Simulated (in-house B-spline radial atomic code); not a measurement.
Response of Ac IV (Ac3+) as one setting changes: the radius of a hard wall (bohr). Method: TDHF. A dash marks a strongly mixed or unbound state. A box has no continuum, so excitations may lie above minus the highest level. Computed with an all-electron radial atomic-structure program (B-spline basis): linear response of the closed shell [Xe] 4f14 5d10 6s2 6p6 with bare exchange (time-dependent Hartree-Fock); scalar-relativistic (spin-free one-electron X2C), finite nucleus, no spin-orbit coupling, no double excitations, S, P, D and F terms only; shells from n = 4 respond. Only terms of natural parity with L up to 3 were computed.

Spin-orbit coupling is strong here, so these LS terms don't match observed levels.

| radius of a hard wall (bohr) | lowest 1P (eV) | lowest 3P, Tamm-Dancoff (eV) | minus highest occupied level (eV) | α (bohr³) |
| --- | --- | --- | --- | --- |
| 2.5 | 6p → 6d 48.07 | 6p → 6d 39.16 | 21.233 | 2.877 |
| 3 | ? | ? | ? | ? |
| 3.5 | 6p → 6d 31.85 | 6p → 6d 24.272 | 43.20 | 6.353 |
| 4 | 6p → 6d 28.635 | 6p → 6d 21.799 | 45.39 | 7.817 |
| 4.5 | 6p → 6d 26.672 | 6p → 6d 20.537 | 46.19 | 8.813 |
| 5.5 | ? | ? | ? | ? |
| 6.5 | 6p → 7s 22.813 | 6p → 6d 19.371 | 46.60 | 9.791 |
| 8 | 6p → 7s 22.526 | 6p → 6d 19.327 | 46.60 | 9.81 |
| 10 | 6p → 7s 22.500 | 6p → 6d 19.325 | 46.60 | 9.81 |
| 15 | 6p → 7s 22.500 | 6p → 6d 19.325 | 46.60 | 9.81 |

Problem. What belongs in the row for 3?

Solution. lowest 1P (eV): 6p → 6d 37.52; lowest 3P, Tamm-Dancoff (eV): 6p → 6d 29.186; minus highest occupied level (eV): 37.35; α (bohr³): 4.593.

Problem. What belongs in the row for 5.5?

Solution. lowest 1P (eV): 6p → 7s 23.832; lowest 3P, Tamm-Dancoff (eV): 6p → 6d 19.584; minus highest occupied level (eV): 46.56; α (bohr³): 9.64.

Cost: 10 timed runs behind this needed 2.5 to 4 s of wall time each (median 3 s), on one thread of Intel Xeon Platinum 8559C (Emerald Rapids). The hosts were shared with other jobs.
